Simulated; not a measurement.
Values are calculated unless marked as measured or tabulated.
Ionisation ladder of thulium, from Tm22+ to Tm43+. Each ion is in the ground configuration listed by NIST, and IE = E(next ion) - E(this ion). Code: a radial shooting solver on a logarithmic mesh with Libxc functionals. Model: Dirac Kohn-Sham, relativistic LDA (MacDonald-Vosko exchange, VWN5 correlation), spin-unpolarised, spherical densities, finite nucleus; open shells fill j = l - 1/2 first; Fermi nuclear charge, rms radius 5.2256 fm.

| species | configuration | E (hartree) | IE, Delta-SCF (eV) | -e(HOMO) (eV) | HOMO | <r> HOMO (bohr) | IE, NIST (eV) | kind | error (eV) |
|---|---|---|---|---|---|---|---|---|---|
| Tm22+ | [Kr] 4d10 4f1 | -13356.6490 | 611.74 | 589.78 | 4f5/2 | 0.507 | 603 | theory | +8.7 |
| Tm23+ | [Kr] 4d10 | -13334.1680 | 825.18 | 803.42 | 4d5/2 | 0.510 | 825 | theory | +0.2 |
| Tm24+ | [Kr] 4d9 | -13303.8432 | 869.13 | 847.05 | 4d5/2 | 0.505 | 866 | theory | +3.1 |
| Tm25+ | [Kr] 4d8 | -13271.9032 | 913.72 | 891.32 | 4d5/2 | 0.500 | 911 | theory | +2.7 |
| Tm26+ | [Kr] 4d7 | -13238.3245 | 958.93 | 936.22 | 4d5/2 | 0.495 | 958 | theory | +0.9 |
| Tm27+ | [Kr] 4d6 | -13203.0844 | 1004.8 | 981.75 | 4d5/2 | 0.491 | 1004 | theory | +0.8 |
| Tm28+ | [Kr] 4d5 | -13166.1600 | 1051.2 | 1027.9 | 4d5/2 | 0.486 | 1050 | theory | +1.2 |
| Tm29+ | [Kr] 4d4 | -13127.5290 | 1111.2 | 1087.3 | 4d3/2 | 0.475 | 1110 | theory | +1.2 |
| Tm30+ | [Kr] 4d3 | -13086.6949 | 1159.4 | 1135.2 | 4d3/2 | 0.471 | 1157 | theory | +2.4 |
| Tm31+ | [Kr] 4d2 | -13044.0895 | 1208.1 | 1183.6 | 4d3/2 | 0.467 | 1207 | theory | +1.1 |
| Tm32+ | [Kr] 4d1 | -12999.6913 | 1257.5 | 1232.7 | 4d3/2 | 0.463 | 1255 | theory | +2.5 |
| Tm33+ | [Kr] | -12953.4793 | 1443.4 | 1418.9 | 4p3/2 | 0.468 | 1442 | theory | +1.4 |
| Tm34+ | [Ar] 3d10 4s2 4p5 | -12900.4337 | 1492.7 | 1468.0 | 4p3/2 | 0.465 | 1490 | theory | +2.7 |
| Tm35+ | [Ar] 3d10 4s2 4p4 | -12845.5770 | 1542.3 | 1517.5 | 4p3/2 | 0.462 | 1542 | theory | +0.3 |
| Tm36+ | [Ar] 3d10 4s2 4p3 | -12788.8974 | 1592.2 | 1567.2 | 4p3/2 | 0.459 | 1591 | theory | +1.2 |
| Tm37+ | [Ar] 3d10 4s2 4p2 | -12730.3855 | 1711.6 | 1685.4 | 4p1/2 | 0.437 | 1706 | theory | +5.6 |
| Tm38+ | [Ar] 3d10 4s2 4p1 | -12667.4870 | 1764.0 | 1737.7 | 4p1/2 | 0.434 | 1761 | theory | +3.0 |
| Tm39+ | [Ar] 3d10 4s2 | -12602.6629 | 1898.2 | 1872.4 | 4s1/2 | 0.435 | 1889 | theory | +9.2 |
| Tm40+ | [Ar] 3d10 4s1 | -12532.9047 | 1948.8 | 1923.9 | 4s1/2 | 0.432 | 1945 | semi-emp. | +3.6 |
| Tm41+ | [Ar] 3d10 | -12461.2862 | 3295.6 | 3237.7 | 3d5/2 | 0.195 | 3298 | theory | -2.4 |
| Tm42+ | [Ar] 3d9 | -12340.1755 | 3412.4 | 3353.7 | 3d5/2 | 0.194 | 3409 | theory | +3.4 |
| Tm43+ | [Ar] 3d8 | -12214.7724 | 3530.7 | 3471.3 | 3d5/2 | 0.192 | 3528 | theory | +2.7 |

Reference values: NIST Atomic Spectra Database (exp. = measured, semi-emp. = semi-empirical, theory = theoretical value adopted there). Errors are taken from the NIST values before rounding. The ionisation energy per charge of the ion left behind rises most, in proportion, at Tm41+ ([Ar] 3d10), from 47.533 to 78.466 eV. Spin polarisation and multiplet splitting are left out, so open shells lie too high by an amount that depends on their filling.

Beside tabulated values, note that spin-unpolarised runs miss the spin-polarisation part of the exchange energy of open shells.

Time and hardware: 23 timed runs behind this needed 0.09 to 0.15 s of wall time each (median 0.12 s), on one thread (processor not recorded).
